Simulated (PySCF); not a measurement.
## A small calculation by hand: oscillator strength and radiative lifetime

Al2(mu-Me)2(F)4 (C2H6Al2F4), SMILES [CH3][Al]([F])[F].[CH3][Al]([F])[F] (of the two monomers; the molecule is their bridged dimer), neutral, multiplicity 1.

Geometry: r2SCAN-D4/def2-SVP. The isomer is the one that the SMILES or the coordinates give; other isomers of the formula were not compared.

TDA-PBE0/def2-SVPD (PySCF) puts the first singlet state with f over 0.02 at 7.99 eV (vertical), with the transition dipole (0.000, -0.708, 0.000) in atomic units.

**Question.** Find the oscillator strength, the wavelength and the radiative lifetime that this transition would have in vacuum if emission retraced absorption.

**Answer.** 
|μ|² = 0.5013 au, so |μ| = 1.80 D. ΔE = 7.99/27.211 = 0.2936 hartree. f = (2/3) ΔE |μ|² = 0.098 (the program prints 0.098).
λ = 1239.84/7.99 = 155 nm; ν = 64444 cm⁻¹.
Einstein's coefficient A = 0.6670 ν² f s⁻¹ (ν in cm⁻¹) = 2.7e8 s⁻¹, so τ = 1/A = 3.7 ns. This state is S1. The figure is the radiative limit of this one transition; relaxation, internal conversion, crossing to triplets and a medium change what is measured.
